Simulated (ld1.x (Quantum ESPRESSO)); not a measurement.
## Cutoff test, Am (Z = 95), TM semilocal

* Element: Am
* Generator: ld1.x (Quantum ESPRESSO) 7.5
* Type: norm-conserving Troullier–Martins (semilocal form)
* Functional: BP86
* Relativity: scalar-relativistic
* Frozen core: [Xe] 4f14 5d10 5f6
* Valence charge: 11
* Reference configuration: 6s2 6p6 6d0 7s0 7p0 (charge +3)
* Partial waves: 6p (bound): rc 2.30 bohr; 6d (bound, empty): rc 3.75 bohr; 6s (bound): rc 2.50 bohr
* Local potential: the s channel
* Core correction: none

The pseudo-atom Hamiltonian at the reference potential is diagonalised in spherical Bessel functions j_l(qr) that vanish at 20 bohr, with q² up to the cutoff. All-electron valence levels (Ry): 6p -3.5882, 7p -1.1861, 6d -1.6862, 6s -5.7229, 7s -1.6670.

Q: How do the lowest levels (Ry) of each channel move with the cutoff, and are there ghosts?

A:

```json
{"cutoff (Ry)": "8", "p #1": "-3.5563", "p #2": "-1.1887", "p #3": "-0.6250", "d #1": "-1.6704", "s #1": "-5.6996", "s #2": "-2.0753", "s #3": "-0.9387", "Σ f·Δε (mRy)": "237.6"}
{"cutoff (Ry)": "10", "p #1": "-3.5680", "p #2": "-1.2021", "p #3": "-0.6321", "d #1": "-1.6828", "s #1": "-5.7046", "s #2": "-2.1152", "s #3": "-0.9599", "Σ f·Δε (mRy)": "157.5"}
{"cutoff (Ry)": "12", "p #1": "-3.5684", "p #2": "-1.2051", "p #3": "-0.6341", "d #1": "-1.6858", "s #1": "-5.7130", "s #2": "-2.1254", "s #3": "-0.9678", "Σ f·Δε (mRy)": "138.4"}
{"cutoff (Ry)": "18", "p #1": "-3.5807", "p #2": "-1.2058", "p #3": "-0.6345", "d #1": "-1.6862", "s #1": "-5.7219", "s #2": "-2.1279", "s #3": "-0.9694", "Σ f·Δε (mRy)": "46.8"}
{"cutoff (Ry)": "21", "p #1": "-3.5851", "p #2": "-1.2066", "p #3": "-0.6348", "d #1": "-1.6862", "s #1": "-5.7220", "s #2": "-2.1303", "s #3": "-0.9699", "Σ f·Δε (mRy)": "20.2"}
{"cutoff (Ry)": "25", "p #1": "-3.5874", "p #2": "-1.2075", "p #3": "-0.6352", "d #1": "-1.6862", "s #1": "-5.7221", "s #2": "-2.1319", "s #3": "-0.9704", "Σ f·Δε (mRy)": "6.2"}
{"cutoff (Ry)": "30", "p #1": "-3.5875", "p #2": "-1.2078", "p #3": "-0.6353", "d #1": "-1.6862", "s #1": "-5.7226", "s #2": "-2.1325", "s #3": "-0.9708", "Σ f·Δε (mRy)": "4.5"}
{"cutoff (Ry)": "35", "p #1": "-3.5877", "p #2": "-1.2078", "p #3": "-0.6353", "d #1": "-1.6862", "s #1": "-5.7229", "s #2": "-2.1325", "s #3": "-0.9708", "Σ f·Δε (mRy)": "2.8"}
{"cutoff (Ry)": "45", "p #1": "-3.5881", "p #2": "-1.2079", "p #3": "-0.6353", "d #1": "-1.6862", "s #1": "-5.7229", "s #2": "-2.1328", "s #3": "-0.9708", "Σ f·Δε (mRy)": "0.3"}
{"cutoff (Ry)": "50", "p #1": "-3.5882", "p #2": "-1.2079", "p #3": "-0.6353", "d #1": "-1.6862", "s #1": "-5.7229", "s #2": "-2.1328", "s #3": "-0.9709", "Σ f·Δε (mRy)": "0.1"}
{"cutoff (Ry)": "55", "p #1": "-3.5882", "p #2": "-1.2079", "p #3": "-0.6354", "d #1": "-1.6862", "s #1": "-5.7229", "s #2": "-2.1328", "s #3": "-0.9709", "Σ f·Δε (mRy)": "0.1"}
{"cutoff (Ry)": "400", "p #1": "-3.5882", "p #2": "-1.2079", "p #3": "-0.6354", "d #1": "-1.6862", "s #1": "-5.7229", "s #2": "-2.1328", "s #3": "-0.9709", "Σ f·Δε (mRy)": "0.0"}
```

Result: ghost state, extra bound levels that the all-electron valence spectrum of the same l lacks: p at -16.4 eV; the semilocal form is local in each channel, so this says nothing of the separable form that plane-wave codes build from it (a true bound ghost makes a file unfit for plane-wave use); 10 mRy is reached at 25 Ry and 1 mRy at 45 Ry.

2 of 7 tests not solved or not reliable.

Run time: the calculation behind this took 9.8 s on one thread (processor not recorded).
